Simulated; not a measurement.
Reactions of `C[CH](C)[SbH2]`.

Isolated molecules relaxed with PBE0-D4/def2-TZVP; ΔE leaves out vibrations. CCSD(T)/CBS is the MP2 limit (def2-TZVPP, def2-QZVPP) plus CCSD(T) − MP2 in def2-TZVPP, frozen cores. This one scheme is used for every species, atoms too. Functionals use def2-TZVPP. B3LYP here is the variant with VWN-RPA as its local correlation; programs differ in this. No spin–orbit coupling; open shells (•) take unrestricted orbitals. Spin–orbit coupling would lower the free atoms: a little for C. def2 core potentials past Kr. Bonds to Ga, Sb are less sure, by a few kJ/mol each and by 10 to 20 or more in all where they break to atoms, as the def2 sets lack core-valence functions. Scalar relativity is left out up to krypton. Each species was taken in one conformer, which may not be the lowest.

```
                                                                            reaction  B3LYP-D4 (eV)  CCSD(T)/CBS(def2) (eV)
                              `C[CH](C)[SbH2]` + `C=NCO` → `C=NC[O][SbH2]` + propane          -0.39                   -0.29
                                    `C[CH](C)[SbH2]` + NH₃ → `[NH2][SbH2]` + propane          -0.07                    0.01
                                                `C[CH](C)[SbH2]` → stibine + propene           1.00                    1.17
`C[CH](C)[SbH2]` + `C[CH](C)[Ga]([OH])[SH]` → `CC(C)[O][Ga]([SH])[CH](C)C` + stibine           0.35                    0.51
                             `C[CH](C)[SbH2]` + `[SiH3]S` → `CC(C)S[SiH3]` + stibine           0.10                    0.17
                                        `C[CH](C)[SbH2]` + H₂ → `C[CH2][SbH2]` + CH₄          -0.75                   -0.69
                                 `C[CH](C)[SbH2]` + `CCN` → `CC[NH][SbH2]` + propane          -0.16                   -0.11
                                     `C[CH](C)[SbH2]` + NH₃ → `C[CH](N)[SbH2]` + CH₄           0.22                    0.32
                                    `C[CH](C)[SbH2]` + `SS` → `CSS` + `C[CH2][SbH2]`          -0.07                   -0.03
                                                `C[CH](C)[SbH2]` → 3 C• + 9 H• + Sb•          47.15                   47.06
```

Largest T1 diagnostic: 0.014, for `C=NC[O][SbH2]`.

Wall-clock times of runs on species here (2 to 24 atoms): PBE0-D4/def2-TZVPP single point (20 runs), 0.05 to 9.5 s each on 2 to 4 threads, plus one NVIDIA H100 GPU for 3 of the runs; CCSD(T)/def2-QZVPP single point (5 runs), 0.15 to 21 s each on 2 threads; MP2/def2-QZVPP single point (15 runs), 4 to 29 s each on 2 to 4 threads, plus one NVIDIA H100 GPU for 3 of the runs; PBE0-D4/def2-TZVP vibrational analysis (14 runs), 0.15 s to 3 min each on 2 to 4 threads. They ran on various AMD EPYC, Arm Neoverse and Intel Xeon processors (where recorded). Some hosts and some GPUs were shared, and the program was a development build.
